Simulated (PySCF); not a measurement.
PySCF input for GeHO, SMILES [OH+]=[Ge] (connectivity only; charge and spin as stated), charge +1, multiplicity 1, PBE/def2-TZVPD. The structure is a stationary point at PBE0-D3(BJ)/def2-TZVP. The isomer is the one that the SMILES or the coordinates give; other isomers of the formula were not compared.

```python
import numpy as np
from pyscf import gto, scf, dft, lo
from pyscf.data import radii
from pyscf.prop.polarizability import rks as pol

mol = gto.M(
    atom='''
    O     0.00000000    0.00000000    1.27547238
    Ge    0.00000000    0.00000000   -0.38887319
    H     0.00000000    0.00000000    2.24016321
    ''',
    basis='def2-TZVPD',
    charge=1,
    spin=0,
    symmetry=True,
    symmetry_subgroup='C2v',
    max_memory=1600,
    verbose=4,
)
mf = dft.RKS(mol, xc='pbe').density_fit(auxbasis='def2-universal-jkfit')
mf.grids.level = 3
mf.conv_tol = 1e-10
mf.max_cycle = 100
mf.kernel()
mf.analyze()

# [left out here: the lines that compute and print the populations, bond orders and multipoles]
```

It prints:

```
[...]
cycle= 2 E= -2148.20195212341  delta_E=  3.8  |g|= 3.71  |ddm|= 2.66
HOMO (A1) = -0.570824982085597  LUMO (B2) = -0.340941901897317  gap/eV = 6.25544
cycle= 3 E= -2152.0707529346  delta_E= -3.87  |g|= 0.78  |ddm|= 2.46
HOMO (A1) = -0.572866830194364  LUMO (B2) = -0.34068355119144  gap/eV = 6.31803
cycle= 4 E= -2152.19859618375  delta_E= -0.128  |g|= 0.131  |ddm|= 0.478
HOMO (B2) = -0.564911439848776  LUMO (B2) = -0.358292419580574  gap/eV = 5.62239
cycle= 5 E= -2152.20100811813  delta_E= -0.00241  |g|= 0.0626  |ddm|= 0.21
HOMO (B2) = -0.566593116570605  LUMO (B2) = -0.352531706094529  gap/eV = 5.82491
cycle= 6 E= -2152.2022976094  delta_E= -0.00129  |g|= 0.0152  |ddm|= 0.072
HOMO (B2) = -0.568329311944662  LUMO (B2) = -0.353162778294328  gap/eV = 5.85498
cycle= 7 E= -2152.20233914644  delta_E= -4.15e-05  |g|= 0.00595  |ddm|= 0.00834
HOMO (B2) = -0.568616764749516  LUMO (B1) = -0.353063454094141  gap/eV = 5.86550
cycle= 8 E= -2152.20234627106  delta_E= -7.12e-06  |g|= 0.00149  |ddm|= 0.00281
HOMO (B1) = -0.568706499540832  LUMO (B1) = -0.353003091509221  gap/eV = 5.86959
cycle= 9 E= -2152.20234677016  delta_E= -4.99e-07  |g|= 0.000277  |ddm|= 0.00119
HOMO (B1) = -0.568726812150209  LUMO (B1) = -0.352997702156996  gap/eV = 5.87029
cycle= 10 E= -2152.2023467861  delta_E= -1.59e-08  |g|= 1.25e-05  |ddm|= 0.000156
HOMO (B1) = -0.56872744264765  LUMO (B1) = -0.352999277491564  gap/eV = 5.87026
cycle= 11 E= -2152.20234678614  delta_E= -3.59e-11  |g|= 3.78e-07  |ddm|= 1.29e-05
HOMO (B2) = -0.568727488015134  LUMO (B1) = -0.352999231462719  gap/eV = 5.87026
Extra cycle  E= -2152.20234678614  delta_E= 9.09e-13  |g|= 8.5e-07  |ddm|= 7.17e-07
converged SCF energy = -2152.20234678614
**** SCF Summaries ****
Total Energy =                       -2152.202346786139060
Nuclear Repulsion Energy =              92.224360244779547
One-electron Energy =                -3170.315806973816962
Two-electron Energy =                  925.889099942898156
Two-electron Coulomb Energy =         1013.214375665523221
DFT Exchange-Correlation Energy =      -87.325275722625065
HOMO-LUMO gap [eV] =                     5.870264864469365
Wave-function symmetry = A1
occupancy for each irrep:     A1   A2   B1   B2
                              11    1    4    4
**** MO energy ****
MO #1 (A1 #1), energy= -397.378943555066 occ= 2
MO #2 (A1 #2), energy= -49.4804400128547 occ= 2
MO #3 (B1 #1), energy= -44.0953296940696 occ= 2
MO #4 (B2 #1), energy= -44.0953296940695 occ= 2
MO #5 (A1 #3), energy= -44.0921163534768 occ= 2
MO #6 (A1 #4), energy= -19.0339562329375 occ= 2
MO #7 (A1 #5), energy= -6.28298274376711 occ= 2
MO #8 (B1 #2), energy= -4.50084346270469 occ= 2
MO #9 (B2 #2), energy= -4.50084346270469 occ= 2
MO #10 (A1 #6), energy= -4.4929541549773 occ= 2
MO #11 (A1 #7), energy= -1.40914827399964 occ= 2
MO #12 (A1 #8), energy= -1.40582376101909 occ= 2
MO #13 (A2 #1), energy= -1.40582374127992 occ= 2
MO #14 (B1 #3), energy= -1.40035720199965 occ= 2
MO #15 (B2 #3), energy= -1.40035720199965 occ= 2
MO #16 (A1 #9), energy= -1.17088785637917 occ= 2
MO #17 (A1 #10), energy= -0.809226035276708 occ= 2
MO #18 (A1 #11), energy= -0.587119431999447 occ= 2
MO #19 (B1 #4), energy= -0.568727488015136 occ= 2
MO #20 (B2 #4), energy= -0.568727488015134 occ= 2
MO #21 (B1 #5), energy= -0.352999231462719 occ= 0
MO #22 (B2 #5), energy= -0.352999231462718 occ= 0
MO #23 (A1 #12), energy= -0.2405103833552 occ= 0
MO #24 (A1 #13), energy= -0.148265217805626 occ= 0
MO #25 (A1 #14), energy= -0.139329641410086 occ= 0
MO #26 (A1 #15), energy= -0.093760709269755 occ= 0
MO #27 (A2 #2), energy= -0.0937606809069211 occ= 0
MO #28 (B1 #6), energy= -0.0908557442009412 occ= 0
MO #29 (B2 #6), energy= -0.0908557442009457 occ= 0
MO #30 (B1 #7), energy= -0.0589967350779261 occ= 0
MO #31 (B2 #7), energy= -0.0589967350779261 occ= 0
MO #32 (A1 #16), energy= -0.0511477110596096 occ= 0
MO #33 (A1 #17), energy= -0.00467435837735911 occ= 0
MO #34 (A1 #18), energy= 0.0289339560061495 occ= 0
MO #35 (B1 #8), energy= 0.0361186417785966 occ= 0
MO #36 (B2 #8), energy= 0.0361186417785975 occ= 0
MO #37 (A1 #19), energy= 0.109003215761201 occ= 0
MO #38 (A2 #3), energy= 0.109003323007718 occ= 0
MO #39 (A1 #20), energy= 0.130313409589551 occ= 0
MO #40 (B1 #9), energy= 0.148893104848412 occ= 0
MO #41 (B2 #9), energy= 0.148893104848412 occ= 0
MO #42 (A2 #4), energy= 0.168219860624145 occ= 0
MO #43 (A1 #21), energy= 0.168220237554556 occ= 0
MO #44 (B1 #10), energy= 0.17559922036387 occ= 0
MO #45 (B2 #10), energy= 0.17559922036385 occ= 0
MO #46 (A1 #22), energy= 0.189479756249921 occ= 0
MO #47 (A1 #23), energy= 0.23507521459856 occ= 0
MO #48 (A1 #24), energy= 0.30338022325973 occ= 0
MO #49 (A1 #25), energy= 0.365093102809787 occ= 0
MO #50 (B1 #11), energy= 0.405720874281112 occ= 0
MO #51 (B2 #11), energy= 0.405720874281132 occ= 0
MO #52 (B1 #12), energy= 0.456560622879553 occ= 0
MO #53 (B2 #12), energy= 0.456560622879594 occ= 0
MO #54 (A1 #26), energy= 0.626136583308828 occ= 0
MO #55 (B1 #13), energy= 0.728308666230738 occ= 0
MO #56 (B2 #13), energy= 0.728308666230731 occ= 0
MO #57 (A1 #27), energy= 0.7344808738263 occ= 0
MO #58 (A2 #5), energy= 0.734482101974928 occ= 0
MO #59 (A1 #28), energy= 0.752025181706443 occ= 0
MO #60 (B1 #14), energy= 0.753816523935577 occ= 0
MO #61 (B2 #14), energy= 0.753816523935592 occ= 0
MO #62 (A2 #6), energy= 0.807007112189778 occ= 0
MO #63 (A1 #29), energy= 0.807007191803863 occ= 0
MO #64 (A1 #30), energy= 0.841207128194575 occ= 0
MO #65 (A1 #31), energy= 0.899628604320291 occ= 0
MO #66 (B1 #15), energy= 0.959641873767985 occ= 0
MO #67 (B2 #15), energy= 0.959641873767998 occ= 0
MO #68 (A1 #32), energy= 1.22279594375575 occ= 0
MO #69 (A2 #7), energy= 1.39145257767678 occ= 0
MO #70 (A1 #33), energy= 1.39145329809562 occ= 0
MO #71 (B1 #16), energy= 1.40542367091719 occ= 0
MO #72 (B2 #16), energy= 1.40542367091719 occ= 0
MO #73 (A1 #34), energy= 1.69454438967404 occ= 0
MO #74 (B1 #17), energy= 2.08434673905189 occ= 0
MO #75 (B2 #17), energy= 2.08434673905189 occ= 0
MO #76 (A1 #35), energy= 2.26819695505154 occ= 0
MO #77 (A2 #8), energy= 2.36044687804221 occ= 0
MO #78 (A1 #36), energy= 2.36044903499553 occ= 0
MO #79 (B1 #18), energy= 2.38789842418284 occ= 0
MO #80 (B2 #18), energy= 2.38789842418282 occ= 0
MO #81 (B1 #19), energy= 2.47806219106248 occ= 0
MO #82 (B2 #19), energy= 2.47806219106249 occ= 0
MO #83 (A1 #37), energy= 2.4839675283337 occ= 0
MO #84 (A1 #38), energy= 2.85298556665813 occ= 0
MO #85 (A1 #39), energy= 3.27630909592816 occ= 0
MO #86 (B1 #20), energy= 3.508465673296 occ= 0
MO #87 (B2 #20), energy= 3.50846567329604 occ= 0
MO #88 (A1 #40), energy= 3.66139444075879 occ= 0
MO #89 (A1 #41), energy= 4.01348448714104 occ= 0
MO #90 (B1 #21), energy= 4.73586729682548 occ= 0
MO #91 (B2 #21), energy= 4.73586729682552 occ= 0
MO #92 (A1 #42), energy= 4.74115273525868 occ= 0
MO #93 (A2 #9), energy= 4.74115501898462 occ= 0
MO #94 (B1 #22), energy= 5.11489808452681 occ= 0
MO #95 (B2 #22), energy= 5.11489808452682 occ= 0
MO #96 (A1 #43), energy= 5.35657035283122 occ= 0
MO #97 (A2 #10), energy= 5.96226762180867 occ= 0
MO #98 (A1 #44), energy= 5.962270615405 occ= 0
MO #99 (A1 #45), energy= 6.18364145203146 occ= 0
MO #100 (B1 #23), energy= 6.22623483683907 occ= 0
MO #101 (B2 #23), energy= 6.22623483683908 occ= 0
MO #102 (A1 #46), energy= 6.96376658650774 occ= 0
MO #103 (A1 #47), energy= 43.269923842239 occ= 0
 ** Mulliken pop on meta-lowdin orthogonal AOs  **
 ** Mulliken pop  **
pop of  0 O 1s            1.99993
pop of  0 O 2s            1.56948
pop of  0 O 3s            0.00165
pop of  0 O 4s            0.00131
pop of  0 O 5s            0.00051
pop of  0 O 6s            0.00006
pop of  0 O 2px           1.75226
pop of  0 O 2py           1.75226
pop of  0 O 2pz           1.44120
pop of  0 O 3px           0.00016
pop of  0 O 3py           0.00016
pop of  0 O 3pz           0.00386
pop of  0 O 4px           0.00139
pop of  0 O 4py           0.00139
pop of  0 O 4pz           0.00152
pop of  0 O 5px           0.00120
pop of  0 O 5py           0.00120
pop of  0 O 5pz           0.00039
pop of  0 O 3dxy          0.00000
pop of  0 O 3dyz          0.00040
pop of  0 O 3dz^2         0.00379
pop of  0 O 3dxz          0.00040
pop of  0 O 3dx2-y2       0.00000
pop of  0 O 4dxy          0.00000
pop of  0 O 4dyz          0.00011
pop of  0 O 4dz^2         0.00070
pop of  0 O 4dxz          0.00011
pop of  0 O 4dx2-y2       0.00000
pop of  0 O 5dxy          0.00000
pop of  0 O 5dyz          0.00004
pop of  0 O 5dz^2         0.00090
pop of  0 O 5dxz          0.00004
pop of  0 O 5dx2-y2       0.00000
pop of  0 O 4f-3          0.00000
pop of  0 O 4f-2          0.00000
pop of  0 O 4f-1          0.00040
pop of  0 O 4f+0          0.00148
pop of  0 O 4f+1          0.00040
pop of  0 O 4f+2          0.00000
pop of  0 O 4f+3          0.00000
pop of  1 Ge 1s           1.99998
pop of  1 Ge 2s           1.99966
pop of  1 Ge 3s           1.99882
pop of  1 Ge 4s           1.85168
pop of  1 Ge 5s           0.00525
pop of  1 Ge 6s           0.00153
pop of  1 Ge 7s           0.00078
pop of  1 Ge 2px          1.99995
pop of  1 Ge 2py          1.99995
pop of  1 Ge 2pz          1.99995
pop of  1 Ge 3px          1.99977
pop of  1 Ge 3py          1.99977
pop of  1 Ge 3pz          1.99978
pop of  1 Ge 4px          0.23237
pop of  1 Ge 4py          0.23237
pop of  1 Ge 4pz          0.52038
pop of  1 Ge 5px          0.00495
pop of  1 Ge 5py          0.00495
pop of  1 Ge 5pz          0.00837
pop of  1 Ge 6px          0.00016
pop of  1 Ge 6py          0.00016
pop of  1 Ge 6pz          0.00039
pop of  1 Ge 3dxy         1.99952
pop of  1 Ge 3dyz         1.99946
pop of  1 Ge 3dz^2        1.99869
pop of  1 Ge 3dxz         1.99946
pop of  1 Ge 3dx2-y2      1.99952
pop of  1 Ge 4dxy         0.00031
pop of  1 Ge 4dyz         0.00407
pop of  1 Ge 4dz^2        0.00393
pop of  1 Ge 4dxz         0.00407
pop of  1 Ge 4dx2-y2      0.00031
pop of  1 Ge 5dxy         0.00010
pop of  1 Ge 5dyz         0.00156
pop of  1 Ge 5dz^2        0.00161
pop of  1 Ge 5dxz         0.00156
pop of  1 Ge 5dx2-y2      0.00010
pop of  1 Ge 6dxy         0.00003
pop of  1 Ge 6dyz         0.00018
pop of  1 Ge 6dz^2        0.00047
pop of  1 Ge 6dxz         0.00018
pop of  1 Ge 6dx2-y2      0.00003
pop of  1 Ge 7dxy         0.00002
pop of  1 Ge 7dyz         0.00003
pop of  1 Ge 7dz^2        0.00104
pop of  1 Ge 7dxz         0.00003
pop of  1 Ge 7dx2-y2      0.00002
pop of  1 Ge 4f-3         0.00000
pop of  1 Ge 4f-2         0.00000
pop of  1 Ge 4f-1         0.00070
pop of  1 Ge 4f+0         0.00035
pop of  1 Ge 4f+1         0.00070
pop of  1 Ge 4f+2         0.00000
pop of  1 Ge 4f+3         0.00000
pop of  2 H 1s            0.56339
pop of  2 H 2s            0.00764
pop of  2 H 3s            0.00758
pop of  2 H 2px           0.00072
pop of  2 H 2py           0.00072
pop of  2 H 2pz           0.00092
pop of  2 H 3px           0.00012
pop of  2 H 3py           0.00012
pop of  2 H 3pz           0.00103
 [note: PySCF takes these on meta-Lowdin orbitals]
 ** Mulliken atomic charges  **
charge of    0O =     -0.53873
charge of    1Ge =      1.12096
charge of    2H =      0.41777

WARN: System has nonzero charge 1; the dipole moment is origin-dependent.
Location of origin: [0. 0. 0.]

Dipole moment(X, Y, Z, Debye):  0.00000,  0.00000,  0.49359
Mulliken charges [-0.2289  0.8629  0.366 ] spin [0. 0. 0.]
lowdin charges [-0.3432  1.2585  0.0847] spin [0. 0. 0.]
meta_lowdin charges [-0.5387  1.121   0.4178] spin [0. 0. 0.]
IAO charges [-0.5829  1.1451  0.4378] spin [0. 0. 0.]
bond order O1-Ge2: Mayer 1.452, Wiberg (Lowdin) 2.510
bond order O1-H3: Mayer 0.843, Wiberg (Lowdin) 1.217
bond order Ge2-H3: Mayer 0.072, Wiberg (Lowdin) 0.174
dipole / D [0.     0.     0.4936] traceless quadrupole (Buckingham) / D A [[-3.7014  0.      0.    ]
 [ 0.     -3.7014  0.    ]
 [ 0.      0.      7.4027]]
ESP charges [-0.5158  1.0142  0.5017]
Isotropic polarizability 24.6559258791
Polarizability anisotropy 11.3041110835
```

Self-consistency was reached.

Cost: roughly 10 core-seconds.
